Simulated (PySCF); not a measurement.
Predicted microwave data (PBE0/pcSseg-1 in PySCF (dipole) on a GFN2-xTB geometry, gas phase) for one isomer of C9H9N:

- Rotational constants: A = 2971, B = 795.4, C = 761.4 MHz
- Dipole components: |μa| = 3.06 D, |μb| = 3.23 D, |μc| = 0.24 D
- Inertial defect: -141.71 u·Å²
- κ: -0.97

Question: Which structure is it? (One computed conformer of each.)
A. `[CH:1]#[C:2]/[C:3]([C:4]#[N:5])=[CH:6]/[CH2:7][C:8](=[CH2:9])[CH3:10]` with C3–C6–C7–C8 -115°, C6–C7–C8–C9 -100°
B. `[CH2:1]=[C:2]1[CH:3]=[CH:4][C:5]([C@@H:6]([CH3:7])[C:8]#[N:9])=[CH:10]1` with C4–C5–C6–C7 -63°
C. `[CH3:1][CH2:2][CH2:3][CH2:4][C:5]#[C:6][C:7]#[C:8][C:9]#[N:10]` with C1–C2–C3–C4 180°, C2–C3–C4–C5 180°
D. 2,6-dimethylbenzonitrile, `Cc1cccc(C)c1C#N`
E. `[CH:1]#[C:2]/[C:3]([C:4]#[N:5])=[CH:6]\[CH2:7][C:8](=[CH2:9])[CH3:10]` with C3–C6–C7–C8 111°, C6–C7–C8–C9 100°

Answer: B. It is C=C1C=CC([C@@H](C)C#N)=C1, a near-prolate asymmetric top, point group C1. The candidates at the same level (rigid rotor, commonest isotopes):

```tsv
SMILES	A (MHz)	B (MHz)	C (MHz)	μa (D)	μb (D)	μc (D)	Δ (u·Å²)	point group	rotor
C#C/C(C#N)=C\CC(=C)C	2106	791.0	659.3	3.84	2.24	1.07	-112.31	C1	asymmetric top
Cc1cccc(C)c1C#N	1782	1508	825.2	3.89	0.00	0.00	-6.21	C2v	asymmetric top
CCCCC#CC#CC#N	7715	298.5	289.5	6.88	1.07	0.00	-12.57	Cs	near-prolate asymmetric top
C#C/C(C#N)=C/CC(=C)C	2177	769.8	652.4	1.64	3.39	0.04	-114.04	C1	asymmetric top
C=C1C=CC([C@@H](C)C#N)=C1	2971	795.4	761.4	3.06	3.23	0.24	-141.71	C1	near-prolate asymmetric top
```

`CCCCC#CC#CC#N` has A 160 % too high; `Cc1cccc(C)c1C#N` has B 90 % too high; `C#C/C(C#N)=C\CC(=C)C` has A 29 % too low; `C#C/C(C#N)=C/CC(=C)C` has A 27 % too low. No structure here is proved a minimum.

Cost: 5 timed runs behind this (PBE0/pcSseg-1 NMR shielding; inputs of 19 atoms) took 33 to 45 s of wall time each (median 40 s), on one thread (processor not recorded).
